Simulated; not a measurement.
Consider the substitution at a C–C bond: `CCC(=O)OC` + `C[SiH](O)F` → `CCO[SiH](C)F` + `COC=O`.

Gas-phase electronic energies from the program, PBE0-D4/def2-TZVP geometries. CCSD(T)/CBS is the MP2 limit (def2-TZVPP, def2-QZVPP) plus CCSD(T) − MP2 in def2-TZVPP, frozen cores. DFT in def2-TZVPP. B3LYP here is the variant with VWN-RPA as its local correlation; programs differ in this. One conformer a species, not always the lowest.

```csv
level,ΔE (kJ/mol),difference from CCSD(T)/CBS
PBE-D4,67.6,-5.6
r2SCAN-D4,71.7,-1.5
PBE0-D4,71.9,-1.3
B3LYP-D4,63.9,-9.3
ωB97X-V,68.9,-4.3
ωB97M-V,71.6,-1.6
B2PLYP,67.6,-5.6
PBE,68.0,-5.2
r2SCAN,72.0,-1.2
PBE0,72.4,-0.8
B3LYP,64.5,-8.7
HF/def2-TZVPP,64.8,-8.4
MP2/def2-TZVPP,75.2,2.0
SCS-MP2/def2-TZVPP,69.4,-3.8
CCSD/def2-TZVPP,70.7,-2.5
CCSD(T)/def2-TZVPP,70.8,-2.4
HF/def2-QZVPP,64.4,-8.8
MP2/def2-QZVPP,76.5,3.3
SCS-MP2/def2-QZVPP,70.8,-2.4
HF/CBS(def2),64.4,-8.8
MP2/CBS(def2),77.6,4.4
CCSD/CBS(def2),73.1,-0.1
CCSD(T)/CBS,73.2,0
```

Largest T1 diagnostic among the species: 0.015.

From PBE to PBE0 (25 % exact exchange), in def2-TZVPP and without D4, ΔE moves by +4.4 kJ/mol. In def2-TZVPP, CCSD(T) changes the Hartree–Fock value by +6.0 kJ/mol (the triples alone add +0.2 kJ/mol) and MP2 changes it by +10.4 kJ/mol.

CCSD(T)/CBS has its own doubt, a few kJ/mol and more with outer-core shells, so smaller differences from it don't rank the levels.

Wall times of runs on species here (8 to 15 atoms): PBE0-D4/def2-TZVPP single point (4 runs), 1.7 to 6.5 s each on 2 threads, plus one NVIDIA H100 GPU for one of the runs; PBE0-D4/def2-TZVP vibrational analysis (3 runs), 68 s to 2.1 min each on 2 threads, plus one NVIDIA H100 GPU for one of the runs. The processor was AMD EPYC 7R13 (where recorded). Some hosts and some GPUs were shared with other jobs. The program was a development build.
